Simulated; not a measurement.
Fl IV, configuration [Rn] 5f13 6d10 7s2 (not the ground configuration). Method: scalar-relativistic Kohn-Sham, PBEsol, spin-polarised, spherical densities, finite nucleus; open shells are filled with parallel spins first (spin-orbit coupling, left out, can overturn this in heavy ions); Fermi nuclear charge, rms radius 6.1 fm (estimated from 0.836 A^(1/3) + 0.57 fm); computed with a radial shooting solver on a logarithmic mesh with Libxc functionals.

X-ray form factor f0, the Fourier transform of the density (f0(0) = 111):

| sin(theta)/lambda (1/angstrom) | f0 (electrons) |
|---|---|
| 0.05 | 109.959 |
| 0.1 | 107.029 |
| 0.15 | 102.703 |
| 0.2 | 97.591 |
| 0.25 | 92.240 |
| 0.3 | 87.030 |
| 0.4 | 77.721 |
| 0.5 | 70.023 |
| 0.6 | 63.606 |
| 0.8 | 53.395 |
| 1 | 45.658 |
| 1.25 | 38.523 |
| 1.5 | 33.297 |
| 2 | 25.546 |

The calculation behind this needed 0.48 s of wall time on one thread (processor not recorded).
